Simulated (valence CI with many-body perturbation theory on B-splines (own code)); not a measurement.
## Forbidden lines of Cn¹⁰⁷⁺

Level of theory: relativistic CI+MBPT: three valence electrons over a frozen Dirac-Fock core [He], a basis of 11 s, 11 p, 10 d, 8 f, 5 g, 2 h functions for each j, with the one-electron correlation potential Σ1, the two-electron term Σ2, the three-electron term Σ3, Breit, model QED; selected CI, second order for the rest, scaled by the run's own slope (own B-spline code, finite nucleus).

No measured spectrum was set against this ion. As an estimate, large intervals hold to a few tenths of a per cent, small ones and those within an open d or f shell to about a per cent. The start configuration was taken from a lighter ion of the sequence.

Lines 1 to 50 of 120 in falling wavelength, among levels below 48863 eV, chosen from the decays that carry over 1 % of a level's rate. Wavelengths and rates use the calculated energies. Electric multipoles are in the length gauge, E1 and E2 with the static RPA response of the core. Weak lines are less certain than strong ones. Lines between different terms over intervals too small for the method are left out, as are lines whose strength nearly cancels. The highest levels of a list are the least certain.

Levels are named by their leading jj configuration (3d3/2^4 stands for four electrons in 3d with j = 3/2), which in mixed levels can hold well under half, so a name can repeat and another be missing. Letters in brackets count levels of one name in rising energy.

| λ vac (nm) | Upper | Lower | Type | A (s⁻¹) | Branch % |
| --- | --- | --- | --- | --- | --- |
| 0.1102 | (2s 2p1/2 2p3/2) J=3/2 [a] | (2s 2p1/2^2) J=1/2 | M1 | 6.46e+12 | 40.8 |
| 0.1098 | (2s 2p1/2 2p3/2) J=5/2 | (2s 2p1/2^2) J=1/2 | E2 | 2.66e+11 | 77.3 |
| 0.1083 | (2s^2 2p3/2) J=3/2 | (2s^2 2p1/2) J=1/2 | M1 | 5.55e+12 | 35.1 |
| 0.1083 | (2s^2 2p3/2) J=3/2 | (2s^2 2p1/2) J=1/2 | E2 | 3.43e+11 | 2.2 |
| 0.1083 | (2s 2p3/2 3p3/2) J=7/2 | (2s 2p1/2 3p3/2) J=5/2 | M1 | 5.72e+12 | 2.8 |
| 0.1083 | (2s 2p3/2^2) J=5/2 | (2s 2p1/2 2p3/2) J=5/2 | M1 | 5.31e+12 | 1.7 |
| 0.1082 | (2s 2p3/2 3d5/2) J=9/2 | (2s 2p1/2 3d5/2) J=7/2 | M1 | 5.72e+12 | 41.6 |
| 0.1080 | (2s 2p3/2^2) J=5/2 | (2s 2p1/2 2p3/2) J=3/2 [a] | M1 | 4.12e+12 | 1.3 |
| 0.1079 | (2s 2p3/2 3d5/2) J=9/2 | (2s 2p1/2 3d5/2) J=5/2 [a] | E2 | 1.53e+11 | 1.1 |
| 0.1072 | (2s 2p1/2 5g9/2) J=7/2 | (2s 2p1/2 3d5/2) J=3/2 | E2 | 1.43e+13 | 2.4 |
| 0.1071 | (2p1/2^2 5g9/2) J=9/2 | (2p1/2^2 3d5/2) J=5/2 | E2 | 1.73e+13 | 2.9 |
| 0.1071 | (2s 2p1/2 5g9/2) J=9/2 [b] | (2s 2p1/2 3d5/2) J=5/2 [b] | E2 | 1.41e+13 | 2.4 |
| 0.1070 | (2s 2p1/2 5g9/2) J=9/2 [a] | (2s 2p1/2 3d5/2) J=5/2 [a] | E2 | 1.61e+13 | 2.7 |
| 0.1069 | (2s^2 5g9/2) J=9/2 | (2s^2 3d5/2) J=5/2 | E2 | 1.73e+13 | 2.9 |
| 0.1069 | (2s 2p1/2 5g9/2) J=11/2 | (2s 2p1/2 3d5/2) J=7/2 | E2 | 1.73e+13 | 2.9 |
| 0.1051 | (2s 2p1/2 2p3/2) J=5/2 | (2s^2 2p1/2) J=1/2 | M2 | 7.03e+10 | 20.5 |
| 0.1035 | (2p1/2^2 4f5/2) J=5/2 | (2p1/2^2 3p1/2) J=1/2 | E2 | 2.30e+13 | 1.1 |
| 0.1031 | (2s 2p1/2 4f5/2) J=7/2 | (2s 2p1/2 3p1/2) J=3/2 | E2 | 2.32e+13 | 1.1 |
| 0.1014 | (2s 2p1/2 5g7/2) J=5/2 | (2s 2p1/2 3d3/2) J=1/2 | E2 | 1.09e+13 | 1.8 |
| 0.1014 | (2s 2p1/2 5g7/2) J=7/2 [b] | (2s 2p1/2 3d3/2) J=3/2 [b] | E2 | 1.16e+13 | 1.9 |
| 0.1013 | (2p1/2^2 5g7/2) J=7/2 | (2p1/2^2 3d3/2) J=3/2 | E2 | 1.64e+13 | 2.6 |
| 0.1013 | (2s 2p1/2 5g7/2) J=7/2 [a] | (2s 2p1/2 3d3/2) J=3/2 [a] | E2 | 1.52e+13 | 2.4 |
| 0.1012 | (2s^2 5g7/2) J=7/2 | (2s^2 3d3/2) J=3/2 | E2 | 1.54e+13 | 2.3 |
| 0.1012 | (2s 2p1/2 5g7/2) J=9/2 | (2s 2p1/2 3d3/2) J=5/2 | E2 | 1.63e+13 | 2.6 |
| 0.06300 | (2s 2p1/2 3p1/2) J=1/2 [a] | (2s 2p1/2 2p3/2) J=3/2 [a] | E2 | 2.25e+13 | 1.5 |
| 0.06283 | (2s^2 3p1/2) J=1/2 | (2s^2 2p3/2) J=3/2 | E2 | 2.89e+13 | 18.1 |
| 0.06283 | (2s^2 3p1/2) J=1/2 | (2s^2 2p3/2) J=3/2 | M1 | 5.34e+12 | 3.4 |
| 0.05405 | (2s 2p1/2 3p3/2) J=5/2 | (2s 2p1/2 2p3/2) J=3/2 [b] | E2 | 4.91e+12 | 2.5 |
| 0.05399 | (2p1/2^2 3p3/2) J=3/2 | (2p1/2^2 2p3/2) J=3/2 | E2 | 1.87e+13 | 1.5 |
| 0.05369 | (2s 2p3/2 3p3/2) J=7/2 | (2s 2p3/2^2) J=5/2 | E2 | 1.38e+13 | 6.8 |
| 0.05369 | (2s 2p1/2 3p3/2) J=5/2 | (2s 2p1/2 2p3/2) J=5/2 | E2 | 1.07e+13 | 5.4 |
| 0.05368 | (2s 2p1/2 3p3/2) J=3/2 [a] | (2s 2p1/2 2p3/2) J=3/2 [a] | E2 | 1.38e+13 | 2.5 |
| 0.05366 | (2p1/2 2p3/2 3p3/2) J=1/2 [b] | (2p1/2 2p3/2^2) J=5/2 | E2 | 2.39e+13 | 1.1 |
| 0.05364 | (2s 2p3/2 3p3/2) J=1/2 [b] | (2s 2p3/2^2) J=3/2 | E2 | 2.42e+13 | 1.8 |
| 0.05363 | (2s^2 3p3/2) J=3/2 | (2s^2 2p3/2) J=3/2 | E2 | 1.92e+13 | 7.9 |
| 0.05361 | (2s 2p1/2 3p3/2) J=5/2 | (2s 2p1/2 2p3/2) J=3/2 [a] | E2 | 2.11e+12 | 1.1 |
| 0.05353 | (2s 2p3/2 3p3/2) J=1/2 [a] | (2s 2p3/2^2) J=5/2 | E2 | 2.23e+13 | 1.0 |
| 0.05193 | (2s 2p3/2 3d5/2) J=9/2 | (2s 2p3/2^2) J=5/2 | M2 | 2.58e+12 | 18.7 |
| 0.05193 | (2s 2p3/2 3d5/2) J=9/2 | (2s 2p3/2^2) J=5/2 | E3 | 1.71e+11 | 1.2 |
| 0.03919 | (2s 2p1/2 4f7/2) J=7/2 [a] | (2s 2p1/2 2p3/2) J=3/2 [b] | E2 | 2.21e+13 | 1.1 |
| 0.03914 | (2s 2p1/2 4f7/2) J=5/2 | (2s 2p1/2 2p3/2) J=1/2 | E2 | 5.59e+13 | 2.8 |
| 0.03914 | (2s 2p1/2 4f7/2) J=7/2 [b] | (2s 2p1/2 2p3/2) J=3/2 [b] | E2 | 4.75e+13 | 2.4 |
| 0.03914 | (2p1/2^2 4f7/2) J=7/2 | (2p1/2^2 2p3/2) J=3/2 | E2 | 8.43e+13 | 4.3 |
| 0.03896 | (2s 2p1/2 4f7/2) J=7/2 [a] | (2s 2p1/2 2p3/2) J=3/2 [a] | E2 | 6.29e+13 | 3.2 |
| 0.03895 | (2s 2p1/2 4f7/2) J=9/2 | (2s 2p1/2 2p3/2) J=5/2 | E2 | 8.56e+13 | 4.4 |
| 0.03891 | (2s^2 4f7/2) J=7/2 | (2s^2 2p3/2) J=3/2 | E2 | 8.55e+13 | 4.4 |
| 0.03610 | (2s 2p1/2 3p3/2) J=3/2 [a] | (2s 2p1/2^2) J=1/2 | E2 | 8.46e+12 | 1.5 |
| 0.03606 | (2s 2p1/2 3p3/2) J=5/2 | (2s 2p1/2^2) J=1/2 | E2 | 1.85e+13 | 9.3 |
| 0.03590 | (2s 2p3/2 3p3/2) J=7/2 | (2s 2p1/2 2p3/2) J=5/2 | E2 | 8.88e+12 | 4.4 |
| 0.03590 | (2s 2p3/2 3p3/2) J=7/2 | (2s 2p1/2 2p3/2) J=5/2 | M1 | 4.02e+12 | 2.0 |

Run time: the calculation behind this took 1.7 min (wall time) on one thread of Arm Neoverse V1. The host was shared with other jobs.
